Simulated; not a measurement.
The numbers below are computed, except where a source is named.
Ts, 117 electrons, occupied as [Rn] 5f14 6d10 7s2 7p5 (a chosen configuration; the ground configuration is not known).

Code: a radial shooting solver on a logarithmic mesh with Libxc functionals. Model: Dirac Kohn-Sham, PBE, spin-unpolarised, spherical densities, finite nucleus; open shells fill j = l - 1/2 first; Fermi nuclear charge, rms radius 6.13 fm (estimated from 0.836 A^(1/3) + 0.57 fm).

Energy parts (Ry):
part                        energy
total                 -107053.4690
kinetic                161593.6403
electron-nucleus      -304544.6047
Hartree                 37439.7019
exchange-correlation    -1542.2065

Orbitals (lengths in bohr, moments of r in powers of bohr; <r^-3> diverges for s and p1/2; r(max) is where P^2 peaks):
orbital,occ.,eigenvalue (Ry),r(max),<r^-3>,<r^4>
1s1/2,2,-15890.40,0.004635,-,4.665e-08
2s1/2,2,-3303.012,0.03164,-,5.387e-06
2p1/2,2,-3236.280,0.01977,-,2.684e-06
2p3/2,4,-2205.360,0.03280,88080,9.592e-06
3s1/2,2,-894.9668,0.09198,-,0.0001971
3p1/2,2,-858.6924,0.08294,-,0.0001551
3p3/2,4,-607.4539,0.1080,24490,0.0003868
3d3/2,4,-547.1130,0.08127,4451,0.0002301
3d5/2,6,-506.8545,0.08720,2836,0.0002867
4s1/2,2,-262.0629,0.2042,-,0.003684
4p1/2,2,-243.4404,0.1979,-,0.003475
4p3/2,4,-170.7849,0.2432,7337,0.007554
4d3/2,4,-141.1179,0.2292,1316,0.007029
4d5/2,6,-130.0163,0.2404,805.4,0.008393
4f5/2,6,-91.23226,0.1952,222.3,0.006616
4f7/2,8,-87.91867,0.1999,199.3,0.007181
5s1/2,2,-71.58770,0.4048,-,0.05160
5p1/2,2,-62.93318,0.4062,-,0.05491
5p3/2,4,-41.45220,0.4896,2166,0.1167
5d3/2,4,-28.66643,0.5022,356.8,0.1475
5d5/2,6,-25.73370,0.5246,213.7,0.1768
5f5/2,6,-10.42625,0.5516,46.51,0.3147
5f7/2,8,-9.75413,0.5631,41.04,0.3455
6s1/2,2,-14.87216,0.7867,-,0.7946
6p1/2,2,-11.51534,0.8168,-,0.9936
6p3/2,4,-6.49457,1.003,477.4,2.427
6d3/2,4,-2.46223,1.149,57.58,5.875
6d5/2,6,-2.00463,1.214,32.63,7.758
7s1/2,2,-1.72716,1.687,-,23.63
7p1/2,2,-0.89183,1.896,-,49.06
7p3/2,3,-0.33452,2.590,42.13,232.0

The highest occupied level is 7p3/2 at -4.551 eV. Summed over all electrons, <r^2> = 97.81 bohr^2, which gives a Langevin (diamagnetic) susceptibility term of -77.5 x 10^-6 cm^3/mol.

Time and hardware: the run behind this took 0.29 s (wall time) on one thread (processor not recorded).
